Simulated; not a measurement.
**Question.** Predict a relaxed structure of GaMe2(k2-BH4) (C2H10BGa), charge 0, singlet, at r2SCAN-D4/def2-SVP.

**Answer.** 
Cartesian coordinates in Å:
```
Ga -0.092 -0.201 -0.097
C 0.386 -0.472 -1.972
H 0.785 -1.485 -2.137
H 1.139 0.262 -2.298
H -0.504 -0.362 -2.614
C -1.224 -1.231 1.118
H -1.199 -0.810 2.134
H -0.897 -2.282 1.164
H -2.268 -1.229 0.767
B 0.800 1.612 0.812
H 1.517 2.324 0.147
H 0.564 1.882 1.968
H 1.329 0.437 0.804
H -0.336 1.555 0.204
```
Point group Cs (tolerance 0.1 Å). This is one stationary point.

Cost: the r2SCAN-D4/def2-SVP relaxation behind this (14 atoms in its input) needed 11 s of wall time on 2 threads of AMD EPYC 7R13. The host was shared, so the time is rough. The program was a development build.
